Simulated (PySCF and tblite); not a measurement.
C₉H₆OS₂, numbered as in [CH:1]#[C:2][c:3]1[cH:4][s:5][c:6]2[cH:7][c:8]([O:9][CH3:10])[s:11][c:12]12. The ensemble was built from 60 distance-geometry starts (ETKDG and KDG, MMFF94s, GFN2-xTB) and rests on GFN2-xTB geometries. Free energies are B3LYP-D3(BJ)/def2-SVP (IEF-PCM, tetrahydrofuran) single points with GFN2-xTB rigid-rotor and vibrational terms (modes under about 100 cm⁻¹ blended into free rotors). Symmetry numbers and mirror images are counted. Conformers within 2.5 kcal/mol (GFN2-xTB free energy) were kept, 2 at most. GIAO shieldings: mPW1PW91/pcSseg-1 (IEF-PCM, tetrahydrofuran). Shifts are against TMS (¹H), TMS (¹³C) at the same level. (PySCF 2.14, tblite 0.8.)

Torsions listed: S11–C8–O9–C10.

Two conformers hold nearly all the population. I: 0°; δ(C7) = 103.26 ppm. II: 180°; δ(C7) = 99.56 ppm. The average over the ensemble at 298.15 K is 100.36 ppm.

(1) What populations and free-energy difference follow from a two-state model?

## Answers

(1) p(I) = (100.36 − 99.56)/(103.26 − 99.56) = 0.22, so K = p(II)/p(I) = 3.63 and G(II) − G(I) = −RT ln K = -0.76 kcal/mol. The weights computed directly are 21.5 % and 78.5 %.

The run behind this (18 atoms in its input) took 2.6 min (wall time) on one thread of Arm Neoverse V2. The host was shared with other jobs.
